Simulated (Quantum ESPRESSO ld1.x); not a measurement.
Input (ld1.x (Quantum ESPRESSO 7.5)):

```
 &input
    atom='Kr',
    iswitch=1,
    rel=2,
    dft='REVPBE',
    config='[Ar] 3d10 4s2 4p5 5s0 4d0',
    rel_dist='energy',
    verbosity='high',
    lsmall=.true.,
    prefix='ld1',
    max_out_wfc=37,
    file_charge='ld1.rho',
 /
```

Command: `OMP_NUM_THREADS=1 ld1.x < ld1.in > ld1.out`

Output (excerpt):

```
     Program LD1 v.7.5 starts

     --------------------------- All-electron run ----------------------------

     dirac relativistic calculation

     atomic number is 36.00
     dft =REVPBE   lsd =0 sic =0 latt =0  beta=0.20 tr2=1.0E-14
     Exchange-correlation= REVPBE
                           (   1   4   4   4   0   0   0)
     mesh =2025 r(mesh) = 100.33164 a.u. xmin = -8.00 dx = 0.00800
     1 Ry =  13.60569312 eV, c = 137.03599908

     n l j   nl                  e(Ry)          e(Ha)          e(eV)
     Spin orbit split results
     1 0 0.5 1S 1( 2.00)   -1041.201184797    -520.600592398 -14166.2637996
     2 0 0.5 2S 1( 2.00)    -137.850359979     -68.925179989  -1875.5496948
     2 1 0.5 2P 1( 2.00)    -124.638232363     -62.319116181  -1695.7895409
     2 1 1.5 2P 1( 4.00)    -120.682148659     -60.341074330  -1641.9642801
     3 0 0.5 3S 1( 2.00)     -20.268026136     -10.134013068   -275.7605438
     3 1 0.5 3P 1( 2.00)     -15.603862944      -7.801931472   -212.3013708
     3 1 1.5 3P 1( 4.00)     -15.022088858      -7.511044429   -204.3859311
     3 2 1.5 3D 1( 4.00)      -6.902281655      -3.451140828    -93.9103260
     3 2 2.5 3D 1( 6.00)      -6.806489306      -3.403244653    -92.6070047
     4 0 0.5 4S 1( 2.00)      -2.490802605      -1.245401302    -33.8890959
     4 1 0.5 4P 1( 2.00)      -1.467379925      -0.733689963    -19.9647210
     4 1 1.5 4P 1( 3.00)      -1.414964693      -0.707482346    -19.2515754
     5 0 0.5 5S 1( 0.00)      -0.431551159      -0.215775579     -5.8715526
     4 2 1.5 4D 1( 0.00)      -0.272610319      -0.136305160     -3.7090523
     4 2 2.5 4D 1( 0.00)      -0.270896837      -0.135448418     -3.6857392
     Averaged results
     1 0     1S 1( 2.00)   -1041.201184797    -520.600592398 -14166.2637996
     2 0     2S 1( 2.00)    -137.850359979     -68.925179989  -1875.5496948
     2 1     2P 1( 6.00)    -122.000843227     -61.000421614  -1659.9060337
     3 0     3S 1( 2.00)     -20.268026136     -10.134013068   -275.7605438
     3 1     3P 1( 6.00)     -15.216013553      -7.608006777   -207.0244110
     3 2     3D 1(10.00)      -6.844806245      -3.422403123    -93.1283333
     4 0     4S 1( 2.00)      -2.490802605      -1.245401302    -33.8890959
     4 1     4P 1( 5.00)      -1.432436437      -0.716218218    -19.4892906
     5 0     5S 1( 0.00)      -0.431551159      -0.215775579     -5.8715526
     4 2     4D 1( 0.00)      -0.271582230      -0.135791115     -3.6950645

     final scf error:  5.1E-15 reached in  41 iterations

     Etot =   -5580.286665 Ry,   -2790.143332 Ha,  -75923.667901 eV

     Ekin =    5730.699929 Ry,    2865.349965 Ha,   77970.144618 eV
     Encl =  -13453.678938 Ry,   -6726.839469 Ha, -183046.627007 eV
     Eh   =    2335.535809 Ry,    1167.767905 Ha,   31776.583500 eV
     Exc  =    -192.843465 Ry,     -96.421733 Ha,   -2623.769011 eV
```

Run on one thread of a shared host, so times are rough (Intel(R) Xeon(R) Processor @ 2.60GHz): 0.68 s of CPU time, 1 s wall, 41 iterations on 2025 mesh points.
